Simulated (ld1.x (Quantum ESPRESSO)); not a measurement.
**Th (Z = 90) TM: all-electron and pseudo phase curves**

thorium, norm-conserving Troullier–Martins (Kleinman–Bylander form), made with ld1.x (Quantum ESPRESSO) 7.5 (PBEsol, scalar-relativistic). Core [Xe] 4f14, reference 5d10 5f1 6s2 6p6 6d1 7s2 7p0. Waves: 6s (bound): rc 1.90 bohr; 6p (bound): rc 2.85 bohr; 5f (bound): rc 2.00 bohr; 5d (bound): rc 1.50 bohr. Local part: the d channel. Core correction: none.

Occupied shells without a wave of their own: 6d, 7s. They enter only through the test configuration that unscreens the potential.

The phase is arctan(r·u′/u) with u = r·R(r), unwrapped; energies in Ry, scanned from -8 to 5 Ry. A pole is an energy at which the radial function vanishes at the test radius. The pseudo phase is shifted by a multiple of π to meet the all-electron one at the reference energy, and phase errors are pseudo minus all-electron; the curves can meet again beyond the range given. Levels narrower than the energy grid can be missing from the lists of poles.

Q: For each channel, where are the poles, and over which energies does the pseudopotential scatter like the atom?

A:

```
channel  radius (bohr)  reference energy (Ry)  poles, all-electron  poles, pseudo  unbroken range about the reference energy with phases within 0.05 rad  phase error 1 Ry above the reference energy (rad)
      s           3.10                  -3.19          -3.12, 2.54    -3.72, 1.69                                       not even at the reference energy                                             -0.061
      p           3.10                  -1.58          -1.31, 4.24    -1.90, 3.30                                       not even at the reference energy                                             -0.112
      d           3.10                  -6.39                 0.91           0.28                                                             below -2.2                                             -0.008
      f           3.10                  -0.09           0.08, 3.93    -0.52, 3.44                                       not even at the reference energy                                             -0.472
```

A Bessel basis up to 400 Ry misses an occupied level by 0.60 Ry, so cutoffs and ghosts were not judged. The potential misses its own reference levels by up to 8.2 eV, so it is not fit for use.

Phases in the f channel:

```tsv
E (Ry)	all-electron	pseudo
-8.00	1.459	1.456
-7.76	1.458	1.454
-7.52	1.456	1.452
-7.28	1.454	1.450
-7.04	1.452	1.448
-6.80	1.450	1.446
-6.56	1.448	1.443
-6.32	1.446	1.441
-6.08	1.444	1.438
-5.84	1.441	1.435
-5.60	1.438	1.433
-5.36	1.436	1.429
-5.12	1.433	1.426
-4.88	1.430	1.422
-4.64	1.426	1.418
-4.40	1.423	1.414
-4.16	1.419	1.409
-3.92	1.415	1.404
-3.68	1.410	1.398
-3.44	1.405	1.392
-3.20	1.399	1.385
-2.96	1.393	1.377
-2.72	1.386	1.367
-2.48	1.378	1.356
-2.24	1.369	1.343
-2.00	1.358	1.326
-1.76	1.345	1.304
-1.52	1.330	1.273
-1.28	1.309	1.222
-1.04	1.282	1.105
-0.80	1.239	0.368
-0.56	1.159	-1.518
-0.32	0.892	-1.727
-0.08	-1.139	-1.820
0.16	-1.654	-1.900
0.40	-1.781	-1.997
0.64	-1.867	-2.142
0.88	-1.961	-2.403
1.12	-2.091	-2.924
1.36	-2.316	-3.641
1.60	-2.763	-4.104
1.84	-3.484	-4.334
2.08	-4.027	-4.460
2.32	-4.296	-4.540
2.56	-4.439	-4.595
2.80	-4.527	-4.636
3.04	-4.586	-4.669
3.28	-4.630	-4.696
3.52	-4.665	-4.721
3.76	-4.694	-4.743
4.00	-4.720	-4.765
4.24	-4.744	-4.787
4.48	-4.767	-4.809
4.72	-4.790	-4.835
4.96	-4.815	-4.865
```

Cost: the calculation behind this took 13 s of wall time on one thread (processor not recorded).
